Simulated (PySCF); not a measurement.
Compound: trans-W(AsH3)2(CO)4, C4H6As2O4W (singlet state).
Cartesian coordinates in Å at the PBE0-D3(BJ)/def2-SVP level; atoms count from 1:
```
atom  x, y, z in Å
W1    -0.0064   -0.0022    0.0053
As2   -0.0168   -0.0107    2.5512
H3    -1.3097   -0.1875    3.3228
H4     0.4866    1.1940    3.3217
H5     0.7846   -1.0509    3.3090
As6    0.0202    0.0040   -2.5408
H7    -0.2794   -1.2635   -3.3167
H8     1.2822    0.3776   -3.2930
H9    -0.9200    0.9094   -3.3120
C10    2.0437    0.0005    0.0212
O11    3.1930    0.0076    0.0145
C12   -2.0570    0.0097   -0.0237
O13   -3.2059    0.0221   -0.0342
C14   -0.0043    2.0472    0.0090
O15   -0.0026    3.1966    0.0206
C16   -0.0144   -2.0527    0.0065
O17   -0.0225   -3.2018   -0.0009
```

Computed with TDDFT B3LYP/def2-SVPD, vertical, gas phase, core orbitals frozen in the response, def2 core potentials past Kr in PySCF 2.14.0, density-fitted response routines. Spin–orbit coupling is left out.

Kohn–Sham orbitals with the atoms that hold most of them (Löwdin shares over 4%, at most four atoms; ? is withheld):

| orbital | ε (eV) | atoms |
| --- | --- | --- |
| HOMO-3 | -8.77 | As2 26%, As6 26%, W1 12%, H8 4% |
| HOMO-2 | -6.39 | W1 46%, C16 7%, C10 7%, C12 7% |
| HOMO-1 | -5.98 | W1 52%, C10 6%, C12 6%, As2 5% |
| HOMO | -5.98 | W1 52%, C14 6%, C16 6%, As2 5% |
| LUMO | -1.90 | ? |
| LUMO+1 | -1.41 | C16 16%, C14 16%, O17 11%, C10 11% |
| LUMO+2 | -1.40 | C12 17%, C10 16%, O13 11%, O11 11% |

Give the leading atoms of the LUMO.

C16 (bonded to O and W) 10%; C10 (bonded to O and W) 10%; C12 (bonded to O and W) 10%; C14 (bonded to O and W) 10%.

Within 0.005 eV of a neighbour in this list lie HOMO-1/HOMO.

The HOMO–LUMO gap is 4.08 eV. Where does the response calculation put the lowest singlet, and from which orbitals?

S1 is at 3.19 eV (f = 0.0044), 0.89 eV below the gap, made of HOMO-1/HOMO→LUMO (≥85%), HOMO-2→LUMO+1/LUMO+2 (≥9%). S1/S2 lie within about 0.01 eV of each other. 

For S1 the Löwdin share of tungsten is 52% in HOMO and at most 11% in LUMO.

Next come S2 at 3.19 eV (f 0.0044), HOMO-1/HOMO→LUMO (≥85%), HOMO-2→LUMO+1/LUMO+2 (≥8%); S3 at 3.33 eV (f 0.0001), HOMO-2→LUMO (54%), HOMO-1/HOMO→LUMO+1/LUMO+2 (≥41%); S4 at 3.35 eV (f 0.0000), HOMO-1/HOMO→LUMO+1/LUMO+2 (98%); S5 at 3.49 eV (f 0.0000), HOMO-1/HOMO→LUMO+1/LUMO+2 (≥50%), HOMO-2→LUMO (44%).

Orbitals of the list HOMO-3 to LUMO+2 that lie within 0.01 eV of each other are written together with a slash and their weights summed (≥ marks a lower bound); for degenerate orbitals outside that list single weights are arbitrary.

Löwdin shares depend on the basis, the more so with diffuse functions.

On 2 threads of an Intel Xeon 6975P-C, no GPU, shared host with 192 logical CPUs at a one-minute load of 12, this took 74 s wall, 2.8 min CPU (grids of density and orbitals included) and 2.2 GiB of memory at its peak.
